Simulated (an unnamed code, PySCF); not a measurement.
H2Sb, doublet, geometry from GFN2-xTB (all electrons, no relativity). Base run: PySCF with CASSCF(3,4)/STO-3G.

Here is a job for PySCF.
```python
from pyscf import gto, scf, mcscf
import numpy

mol = gto.Mole()
mol.atom = '''
    Sb    0.00051452    0.04684124    0.00157597
    H    -1.19779239   -1.18206046   -0.02171229
    H     1.17155189   -1.20684293   -0.05866229
'''
mol.basis = 'sto-3g'
mol.spin = 1
mol.verbose = 4
mol.build()

mf = scf.ROHF(mol)
mf.kernel()
mc = mcscf.CASSCF(mf, 4, 3)
mc.fix_spin_(ss=0.75)
mc.kernel()
occ = numpy.linalg.eigvalsh(mc.fcisolver.make_rdm1(mc.ci, mc.ncas, mc.nelecas))[::-1]
ss = mc.fcisolver.spin_square(mc.ci, mc.ncas, mc.nelecas)[0]
print('natural occupations', occ.round(4), ' <S^2>', round(ss, 4))
```

Programs used: unnamed code, PySCF; a row that names a program was run with it.

Variants of this job, named by their change:

```csv
change,ΔE vs base (kcal/mol),natural occupations,<S^2> of the state
base,0.000,1.96 1.00 0.04 0.00,0.75
orbitals = fixed (CASCI); correction = SC-NEVPT2,[?],1.99 1.00 0.01 0.00,0.75
state_average = 2 states,8.28,-,-
"active space = 7 electrons, 6 orbitals",[?],[?],0.75
"code = unnamed; correction = SC-NEVPT2, all electrons",-8.26,-,-
orbitals = fixed (CASCI),8.17,1.99 1.00 0.01 0.00,0.75
correction = SC-NEVPT2,-8.26,1.96 1.00 0.04 0.00,0.75
fix_spin_ = off,0.000,1.96 1.00 0.04 0.00,0.75
"active space = 5 electrons, 4 orbitals",[?],[?],0.75
code = unnamed,0.000,-,-
conv_tol = 1e-5,0.000,1.96 1.00 0.04 0.00,0.75
```

Some entries are withheld; supply them.


- orbitals = fixed (CASCI); correction = SC-NEVPT2, ΔE vs base (kcal/mol): -4.86
- active space = 7 electrons, 6 orbitals, ΔE vs base (kcal/mol): -15.31
- active space = 7 electrons, 6 orbitals, natural occupations: 1.99 1.97 1.96 1.00 0.05 0.04
- active space = 5 electrons, 4 orbitals, ΔE vs base (kcal/mol): 4.10
- active space = 5 electrons, 4 orbitals, natural occupations: 1.99 1.98 1.00 0.03

Active orbitals are taken around the Fermi level unless the row says otherwise; CASSCF can end in different local minima, and two programs can end on different orbitals. State-averaged rows give the lowest state.

Open shells are given as the SCF converged; they aren't shown to be the lowest states, and a large step between rows can be another state.
